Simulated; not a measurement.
Saddle point of C3H13BSi, closed shell (C₃H₉B ([CH3][B]([CH3])[CH3]) + SiH₄ → C₂H₇B ([CH3][BH][CH3]) + CH₆Si ([CH3][SiH3]); bonds formed: B1–H6, C2–Si5; bonds broken: B1–C2, Si5–H6), PBE0-D4/def2-TZVP structure:

```
18
angstrom
B -0.4329 -0.2035 0.0563
C 0.9366 0.4912 -0.8681
C -1.6808 0.7626 -0.1954
C -0.5268 -1.7415 -0.3677
Si 1.3175 0.5246 1.2065
H -0.2455 -0.2024 1.2944
H 0.6923 1.5643 2.0657
H 2.6196 1.1529 0.8097
H 1.7437 -0.7146 1.9086
H 1.8691 -0.0540 -1.0352
H 0.3063 0.2593 -1.7287
H 1.1214 1.5671 -0.9243
H -1.9552 0.7869 -1.2563
H -2.5584 0.4048 0.3511
H -1.5093 1.7976 0.1173
H 0.3853 -2.3126 -0.1663
H -0.7431 -1.8449 -1.4373
H -1.3399 -2.2380 0.1699
```

Energies are electronic, without zero-point energy. Barriers and step energies count from the start structure reached by relaxing down the imaginary mode; all methods use the PBE0-D4 structures, on which another method's saddle can fall below an end. Basis: def2-TZVPP, with def2-QZVPP for the basis limit; cores frozen in the correlated methods. B3LYP uses VWN-RPA correlation. Extrapolation: Hartree–Fock as exp(−7.88 √X), correlation as X^−2.97.

```json
{"method": "SPW92", "barrier (kcal/mol)": "10.75", "step energy (kcal/mol)": "0.10"}
{"method": "PBE-D4", "barrier (kcal/mol)": "19.23", "step energy (kcal/mol)": "0.83"}
{"method": "BLYP-D4", "barrier (kcal/mol)": "27.94", "step energy (kcal/mol)": "1.21"}
{"method": "r2SCAN-D4", "barrier (kcal/mol)": "22.33", "step energy (kcal/mol)": "0.91"}
{"method": "B97M-V", "barrier (kcal/mol)": "26.19", "step energy (kcal/mol)": "1.57"}
{"method": "PBE0-D4", "barrier (kcal/mol)": "20.88", "step energy (kcal/mol)": "0.90"}
{"method": "B3LYP-D4", "barrier (kcal/mol)": "?", "step energy (kcal/mol)": "1.20"}
{"method": "r2SCAN0-D4", "barrier (kcal/mol)": "22.98", "step energy (kcal/mol)": "0.90"}
{"method": "BHLYP-D4", "barrier (kcal/mol)": "31.47", "step energy (kcal/mol)": "1.13"}
{"method": "CAM-B3LYP-D4", "barrier (kcal/mol)": "?", "step energy (kcal/mol)": "1.46"}
{"method": "wB97X-V", "barrier (kcal/mol)": "25.93", "step energy (kcal/mol)": "1.21"}
{"method": "wB97M-V", "barrier (kcal/mol)": "24.55", "step energy (kcal/mol)": "0.93"}
{"method": "B2PLYP", "barrier (kcal/mol)": "29.00", "step energy (kcal/mol)": "1.62"}
{"method": "PBE-QIDH", "barrier (kcal/mol)": "21.88", "step energy (kcal/mol)": "1.05"}
{"method": "RPA on PBE", "barrier (kcal/mol)": "25.93", "step energy (kcal/mol)": "2.07"}
{"method": "HF", "barrier (kcal/mol)": "46.70", "step energy (kcal/mol)": "3.15"}
{"method": "MP2", "barrier (kcal/mol)": "?", "step energy (kcal/mol)": "0.99"}
{"method": "CCSD", "barrier (kcal/mol)": "28.20", "step energy (kcal/mol)": "1.65"}
{"method": "CCSD(T)", "barrier (kcal/mol)": "25.22", "step energy (kcal/mol)": "1.37"}
```

Task: Fill in the withheld barriers. (Judge from chemistry; the value comes from the calculation.)

Result: Computed: CAM-B3LYP-D4 29.25; MP2 22.14; B3LYP-D4 28.77 kcal/mol. Each is the energy of the saddle less that of the start structure, by the same method.

For comparison, the barrier by CCSD(T) at an estimated basis limit (MP2 extrapolated from triple and quadruple zeta, plus CCSD(T) − MP2 in triple zeta) is 24.47 kcal/mol.

No T1 diagnostic of these runs exceeds 0.010. The start structure is not quite a true minimum (one mode of 86i cm⁻¹).

Ligand swaps between two centres remove the fluorinated layer in thermal atomic layer etching, and scramble precursors in the gas phase.

Labels in which every atom is bracketed show which atoms are joined, not bond orders.

For scale, one of the runs: CCSD(T)/def2-TZVPP, 348 basis functions, launched by `dft run in.yaml --threads 4 --pin off --events-out ev --progress --plain --max-ram 66560MiB --backend cuda --devices 0, --max-vram 37GiB`. Time: 16 s of wall clock on 4 CPU threads of an AMD EPYC 7R13 and a share of one NVIDIA H100; the host was shared. Peak host memory: 0.83 GiB.
